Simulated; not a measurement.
Ionisation of neutral lawrencium, [Rn] 5f14 7s2 7p1, to [Rn] 5f14 7s2 as the strength of local exchange is varied. Method: Dirac Kohn-Sham, Slater X-alpha exchange (alpha = 2/3 is LDA exchange), no correlation, spin-unpolarised, spherical densities, point nucleus; open shells are shared between the two j in proportion to 2j + 1; computed with a radial shooting solver on a logarithmic mesh with Libxc functionals.

| alpha | E(Lr) (hartree) | exchange (hartree) | IE (eV) | -e of the level emptied (eV) | <r> of it (bohr) |
|---|---|---|---|---|---|
| 0.644 | -37736.6439 | -545.9569 | 3.302 | 1.041 (7p3/2) | 6.019 |
| 0.667 | -37756.1477 | -565.7670 | 3.389 | 1.102 (7p3/2) | 5.929 |
| 0.963 | -38008.1113 | -822.6202 | 4.626 | 2.036 (7p3/2) | 5.046 |
| 0.964 | -38008.9656 | -823.4939 | 4.631 | 2.040 (7p3/2) | 5.043 |
| 0.977 | -38020.0725 | -834.8561 | 4.690 | 2.087 (7p3/2) | 5.013 |
| 1.034 | -38068.8124 | -884.7551 | 4.952 | 2.297 (7p3/2) | 4.886 |

NIST Atomic Spectra Database: 4.96 +/- 0.05 eV (measured). The central value is not met in this range of alpha. Spin polarisation and multiplet splitting are left out, so open shells lie too high by an amount that depends on their filling. Sharing an open shell by 2j + 1 raises it above the true ground level by a part of the spin-orbit splitting, which enters the differences from NIST.

Beside tabulated values, note that spin-unpolarised runs miss the spin-polarisation part of the exchange energy of open shells.

Time and hardware: 12 timed runs behind this took 0.22 to 0.27 s of wall time each (median 0.24 s), on one thread (processor not recorded).
